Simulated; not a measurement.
All-electron atom: At LVI in [Ar] 3d10 4s2. Calculated with a radial shooting solver on a logarithmic mesh with Libxc functionals: scalar-relativistic Kohn-Sham, BLYP, spin-polarised, spherical densities, finite nucleus; Fermi nuclear charge, rms radius 5.5391 fm.

Unscreened Slater integrals over Kohn-Sham orbitals (eV). They are taken over the spin-up orbitals.

\begin{tabular}{lr}
integral & value \\ \hline
F0(4s,4s) & 75.943 \\
F0(4s,3d) & 94.884 \\
G2(4s,3d) & 9.3301 \\
F0(4s,3p) & 93.165 \\
G1(4s,3p) & 9.7246 \\
F0(4s,3s) & 93.291 \\
G0(4s,3s) & 7.4422 \\
F0(3d,3d) & 166.17 \\
F2(3d,3d) & 85.295 \\
F4(3d,3d) & 55.028 \\
F0(3d,3p) & 155.20 \\
F2(3d,3p) & 74.640 \\
G1(3d,3p) & 80.931 \\
G3(3d,3p) & 53.750 \\
F0(3d,3s) & 155.97 \\
G2(3d,3s) & 64.623 \\
F0(3p,3p) & 148.89 \\
F2(3p,3p) & 74.399 \\
F0(3p,3s) & 149.28 \\
G1(3p,3s) & 97.573 \\
F0(3s,3s) & 149.99 \\
\end{tabular}

Run time: the calculation behind this took 0.16 s on one thread (processor not recorded).
